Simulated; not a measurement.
`O/C=[N]/[GaH2]` + `CCO` → `CC[O][GaH2]` + `N=CO`  (ligand exchange at a Ga–N bond)

Gas-phase electronic energies from the program, PBE0-D4/def2-TZVP geometries. CCSD(T)/CBS adds triple-zeta CCSD(T) − MP2 to the extrapolated MP2 energy (def2 sets, frozen cores). This one scheme is used for every species. Functionals use def2-TZVPP. B3LYP here is the variant with VWN-RPA as its local correlation; programs differ in this. HSE06 is defined as in plane-wave codes. For Ga outer-core shells are correlated without core-valence functions, which leaves a few kJ/mol of doubt a bond. Scalar relativity is left out up to krypton. Each species was taken in one conformer, which may not be the lowest.

```tsv
level	ΔE (kcal/mol)	difference from CCSD(T)/CBS
BLYP-D4	-6.5	-0.4
B97M-V	-6.9	-0.8
HSE06-D4	-5.4	0.7
CAM-B3LYP-D4	-6.3	-0.2
ωB97X-V	-6.4	-0.3
ωB97M-V	-6.3	-0.2
B2PLYP	-5.8	0.3
PBE-QIDH	-5.5	0.6
r2SCAN	-6.1	0.0
B3LYP	-5.4	0.7
r2SCANh	-5.9	0.2
r2SCAN0	-5.7	0.4
HSE06	-5.0	1.1
MP2/def2-SVP	-6.0	0.1
CCSD(T)/def2-TZVPP	-6.3	-0.2
HF/CBS(def2)	-5.8	0.3
CCSD(T)/CBS	-6.1	0
```

Largest T1 diagnostic among the species: 0.016.

The D4 term adds −0.9 kcal/mol with B3LYP and −0.5 kcal/mol with PBE0; it sums over pairs of atoms, weighted by their polarisabilities, and B3LYP, whose exchange is more repulsive, gets the larger term. Leaving LDA and LC-ωPBE aside and taking each functional with its dispersion term where it has one, the values spread over 1.5 kcal/mol, from B97M-V to HSE06-D4.

CCSD(T)/CBS has its own doubt, a few kJ/mol and more with outer-core shells, so smaller differences from it don't rank the levels.

Wall-clock times of runs on species here (6 to 11 atoms): BLYP-D4/def2-TZVPP single point (4 runs), 0.75 to 1.9 s each; B3LYP-D4/def2-TZVPP single point (4 runs), 1.1 to 4.4 s each; B97M-V/def2-TZVPP single point (4 runs), 3.3 to 10 s each; PBE0-D4/def2-TZVP vibrational analysis (4 runs), 23 s to 2.6 min each. They ran on 2 to 4 threads of AMD EPYC 9R45 or Arm Neoverse V2 (where recorded). Some hosts were shared, so the times are rough. The program was a development build.
